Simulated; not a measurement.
Results at the PBE0-D4/def2-TZVP geometry: size of the dipole moment (PBE/def2-TZVPP) 1.02 D; LUMO energy (B3LYP/def2-TZVPP) -1.16 eV; HOMO–LUMO gap (PBE0/def2-TZVPP) 5.86 eV.

Problem. Which molecule gave them?
A. `C=C1S[SiH]1Cl`
B. `[NH2][GeH]1[NH]C[O]1`
C. `[SiH3][CH]1[O][GeH2]1`
D. `[SiH3]C[SiH]1CC1`

Solution. A. The others give `[SiH3]C[SiH]1CC1`: 0.87, 0.23, 7.15; `[SiH3][CH]1[O][GeH2]1`: 2.11, -1.08, 6.38; `[NH2][GeH]1[NH]C[O]1`: 2.50, 0.16, 7.22.

B3LYP here is the variant with VWN-RPA as its local correlation; programs differ in this.

Wall time of a run on species here: PBE0-D4/def2-TZVP vibrational analysis, 3.6 min. It ran on 2 threads of Arm Neoverse V1. Shared host; development build.
